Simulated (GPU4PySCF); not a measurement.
C13H10N2. Atoms are numbered in the order given.

```xyz
25

C      4.0026    -0.3608    -0.6823
C      3.0150    -1.2603    -1.0699
C      1.7064    -1.0990    -0.6354
C      1.3807    -0.0173     0.1817
N      0.0563     0.1514     0.6398
C     -0.3239     0.4591     1.9315
N     -1.6129     0.5361     2.1019
C     -2.1495     0.2742     0.8533
C     -3.4822     0.2486     0.4468
C     -3.7493    -0.0182    -0.8870
C     -2.7156    -0.2459    -1.8081
C     -1.3811    -0.2267    -1.4257
C     -1.1217     0.0239    -0.0829
C      2.3644     0.8924     0.5667
C      3.6736     0.7104     0.1408
H      5.0235    -0.4941    -1.0207
H      3.2659    -2.1032    -1.7041
H      0.9397    -1.8157    -0.9047
H      0.4223     0.5832     2.7041
H     -4.2742     0.4398     1.1614
H     -4.7767    -0.0452    -1.2319
H     -2.9637    -0.4386    -2.8458
H     -0.5882    -0.3878    -2.1462
H      2.0946     1.7452     1.1792
H      4.4360     1.4199     0.4419
```
Charge 0, spin multiplicity 1.

Coordinates come from a r2SCAN-D4/def2-TZVP optimisation. Other conformers were not sampled.

These are B3LYP/pcSseg-1 (GPU4PySCF) values and carry that method's errors.

GIAO shieldings, no solvent; atoms listed in one row are averaged. The ortho protons of the phenyl ring, H18 and H24, are listed separately as they stand in this fixed geometry; fast rotation of the ring would merge them into one signal. δ = σ(ref) − σ: ¹³C against TMS (σ = 181.3 ppm); ¹⁵N against NH3 (σ = 265.5 ppm); ¹H against TMS (σ = 31.68 ppm), references at their B3LYP-D3(BJ)/def2-TZVP geometries, non-relativistic (references run with PySCF on processors).

| nucleus | atoms | count | δ (ppm) |
|---|---|---|---|
| ¹³C | C8 | 1 | 153.3 |
| ¹³C | C6 | 1 | 148.0 |
| ¹³C | C4 | 1 | 145.7 |
| ¹³C | C13 | 1 | 140.0 |
| ¹³C | C2, C15 | 2 | 136.9 |
| ¹³C | C1 | 1 | 133.6 |
| ¹³C | C3, C14 | 2 | 130.2 |
| ¹³C | C11 | 1 | 130.1 |
| ¹³C | C10 | 1 | 129.4 |
| ¹³C | C9 | 1 | 129.2 |
| ¹³C | C12 | 1 | 114.7 |
| ¹⁵N | N7 | 1 | 300.8 |
| ¹⁵N | N5 | 1 | 204.2 |
| ¹H | H20 | 1 | 8.11 |
| ¹H | H18 | 1 | 7.84 |
| ¹H | H19 | 1 | 7.81 |
| ¹H | H23 | 1 | 7.76 |
| ¹H | H17, H25 | 2 | 7.71 |
| ¹H | H16 | 1 | 7.54 |
| ¹H | H21 | 1 | 7.53 |
| ¹H | H22 | 1 | 7.48 |
| ¹H | H24 | 1 | 7.46 |
